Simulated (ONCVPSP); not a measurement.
**Transferability test, ONCV potential for actinium**

ONCVPSP 4.0.1 input, shortened (lines: element, Z, core and valence counts, functional; n l f; lmax; l rc ep ncon nbas qcut; lloc lpopt rc5 dvloc0; l nproj debl; icmod fcfact rcfact), LDA (Perdew-Zunger), scalar-relativistic:

```
  Ac 89.00   13    4        3      upf
    1    0    2.00
    2    0    2.00
    2    1    6.00
    3    0    2.00
    3    1    6.00
    3    2   10.00
    4    0    2.00
    4    1    6.00
    4    2   10.00
    4    3   14.00
    5    0    2.00
    5    1    6.00
    5    2   10.00
    6    0    2.00
    6    1    6.00
    6    2    1.00
    7    0    2.00
    3
    0    2.70    0.00    5   10    5.10
    1    2.20    0.00    3    6    4.20
    2    2.80    0.00    4    7    3.30
    3    2.15    0.11    4    9    5.30
    4    5    1.95    0.00
    0    2    1.40
    1    2    1.70
    2    1    1.50
    3    2    3.00
    1    0.45    0.00
```

In the f channel the program set the typed energies aside and used -0.004, 2.996 Ha.

Energies are relative to the spin-unpolarised reference configuration 6s2 6p6 6d1 7s2; without spin polarisation the order of configurations can differ from experiment. Not all tests gave a result: 1 of 4 tests not solved or not reliable.

```
valence configuration  charge  ΔE all-electron (eV)  error AE − PS (meV)
      6s2 6p6 6d1 7s1      +1                 6.459                 -2.2
      6s2 6p6 6d1 7s0      +2                17.986                 -7.3
      6s2 6p6 6d2 7s1       0                 1.776                 -6.6
```

Levels in the configuration 6s2 6p6 6d1 7s0:

```json
{"level": "6s", "all-electron (eV)": "-53.406", "pseudo (eV)": "-53.438"}
{"level": "6p", "all-electron (eV)": "-32.688", "pseudo (eV)": "-32.689"}
{"level": "6d", "all-electron (eV)": "-13.561", "pseudo (eV)": "-13.554"}
```

Note: no bound ghost flagged; GHOST(+) flagged for s at 58.6 eV.

Time and hardware: the ONCVPSP run behind this took 4.8 s of wall time on one thread (processor not recorded).
